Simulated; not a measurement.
Reactions of `N[Si](F)(F)S`.

Gas-phase electronic energies from the program, PBE0-D4/def2-TZVP geometries. CCSD(T)/CBS adds triple-zeta CCSD(T) − MP2 to the extrapolated MP2 energy (def2 sets, frozen cores). This one scheme is used for every species, atoms too. For atomizations the MP2-based limit and the directly extrapolated one differ by several kJ/mol either way, and by 10 to 25 for some Ge, Se and Sn compounds, so smaller differences from it don't rank the levels. Functionals use def2-TZVPP. B3LYP here is the variant with VWN-RPA as its local correlation; programs differ in this. Open shells (•) are unrestricted, without spin–orbit coupling. Spin–orbit coupling would lower the free atoms: a little for F, S, Si. def2 core potentials past Kr. Bonds to I, Ti are less sure, by a few kJ/mol each and by 10 to 20 or more in all where they break to atoms, as the def2 sets lack core-valence functions. Scalar relativity is left out up to krypton. Each species was taken in one conformer, which may not be the lowest.

| reaction | B3LYP-D4 (kJ/mol) | CCSD(T)/CBS(def2) (kJ/mol) |
| --- | --- | --- |
| `N[Si](F)(F)S` + HCl → `N[Si](F)(F)Cl` + H₂S | -36 | -36 |
| `N[Si](F)(F)S` → `F[Si]F` + `NS` | 373 | 390 |
| `N[Si](F)(F)S` + HCl → `F[Si](F)(S)Cl` + NH₃ | -19 | -20 |
| `N[Si](F)(F)S` + SiH₄ → `N[Si](F)([SiH3])S` + H–F | 161 | 159 |
| `N[Si](F)(F)S` → 2 F• + 3 H• + N• + S• + Si• | 3038 | 3071 |
| `N[Si](F)(F)S` + H₂O → `N[Si](O)(F)F` + H₂S | -54 | -53 |
| `N[Si](F)(F)S` + CH₃NH₂ → `CN[Si](N)(F)F` + H₂S | -20 | -19 |
| `N[Si](F)(F)S` → F₂ + `N[Si]S` | 941 | 974 |
| `N[Si](F)(F)S` + HI → `N[Si](F)(S)I` + H–F | 72 | 65 |
| `N[Si](F)(F)S` + `[OH][Ti]([OH])([OH])[I]` → `N[Si](F)(S)I` + `[OH][Ti]([OH])([OH])[F]` | 48 | 56 |

Largest T1 diagnostic: 0.023, for `[OH][Ti]([OH])([OH])[F]`.

Wall times of runs on species here (2 to 12 atoms): PBE0-D4/def2-TZVPP single point (21 runs), 0.15 to 8.5 s each on 2 to 4 threads, plus one NVIDIA H100 GPU for one of the runs; PBE0-D4/def2-TZVP vibrational analysis (18 runs), 0.8 s to 2.7 min each on 2 to 4 threads, plus one NVIDIA H100 GPU for one of the runs. They ran on various AMD EPYC and Arm Neoverse processors (where recorded). Some hosts and some GPUs were shared, and the program was a development build.
